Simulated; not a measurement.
Reactions of `[CH3][Al]([F])[SH]`.

Program: an electronic-structure code. Geometries: PBE0-D4/def2-TZVP. ΔE: electronic, gas phase. CCSD(T)/CBS is the MP2 limit (def2-TZVPP, def2-QZVPP) plus CCSD(T) − MP2 in def2-TZVPP, frozen cores. This one scheme is used for every species, atoms too. DFT in def2-TZVPP. No spin–orbit coupling; open shells (•) take unrestricted orbitals. Spin–orbit coupling would lower the free atoms: a little for Al, C, F, S. def2 core potentials past Kr. For Cd, Ge outer-core shells are correlated without core-valence functions, so the limit isn't a true one: a few kJ/mol of doubt a bond, and 10 to 20 or more in all where bonds break to atoms. Scalar relativity is left out up to krypton. One conformer a species, not always the lowest. Close contacts that the SMILES don't draw, and that count in the energies: H···Al 2.02 Å in `B[NH][Al]([F])[SH]`.

| reaction | MP2/CBS(def2) (eV) | CCSD/CBS(def2) (eV) | ωB97X-V (eV) |
| --- | --- | --- | --- |
| `[CH3][Al]([F])[SH]` + CH₃SH → `C[S][Al]([CH3])[F]` + H₂S | 0.09 | 0.10 | 0.10 |
| `[CH3][Al]([F])[SH]` + `O[SiH3]` → `[F][Al]([SH])[O][SiH3]` + CH₄ | -1.66 | -1.67 | -1.62 |
| `[CH3][Al]([F])[SH]` + `BN` → `B[NH][Al]([F])[SH]` + CH₄ | -0.74 | -0.70 | -0.67 |
| `[CH3][Al]([F])[SH]` + `ClBC[O][GeH3]` → `[CH3][Al]([F])[O][GeH3]` + `SCBCl` | -0.98 | -0.94 | -0.87 |
| `[CH3][Al]([F])[SH]` → `C[S][AlH][F]` | 0.73 | 0.73 | 0.70 |
| `[CH3][Al]([F])[SH]` + H₂O → `[CH3][Al]([OH])[F]` + H₂S | -0.23 | -0.26 | -0.29 |
| `[CH3][Al]([F])[SH]` + CH₃NH₂ → `C[NH][Al]([CH3])[F]` + H₂S | 0.25 | 0.24 | 0.24 |
| `[CH3][Al]([F])[SH]` → Al• + C• + F• + 4 H• + S• | 30.57 | 29.62 | 29.97 |
| `[CH3][Al]([F])[SH]` + `[OH][GeH3]` → `[CH3][Al]([F])[O][GeH3]` + H₂S | -0.42 | -0.46 | -0.44 |
| `[CH3][Al]([F])[SH]` + `[OH][Cd][F]` → `C[O][Cd][F]` + `[F][AlH][SH]` | 1.29 | 1.20 | 1.11 |

Question: Give the CCSD(T)/CBS values in the same order. (Best estimate.)

Answer: Computed: 0.09, -1.64, -0.72, -0.92, 0.72, -0.24, 0.24, 30.02, -0.44, 1.21 eV.

Largest T1 diagnostic: 0.018, for Al•.

Wall-clock times of runs on species here (3 to 12 atoms): PBE0-D4/def2-TZVPP single point (21 runs), 0.2 to 7 s each on 2 to 4 threads; CCSD(T)/def2-QZVPP single point (8 runs), 1.4 s to 4.3 min each on 2 to 4 threads, plus one NVIDIA H100 GPU for one of the runs; MP2/def2-QZVPP single point (13 runs), 4.3 to 33 s each on 2 to 4 threads; PBE0-D4/def2-TZVP vibrational analysis (19 runs), 0.8 s to 2.8 min each on 2 to 4 threads. They ran on various AMD EPYC, Arm Neoverse and Intel Xeon processors (where recorded). Some hosts and some GPUs were shared, so the times are rough. The program was a development build.
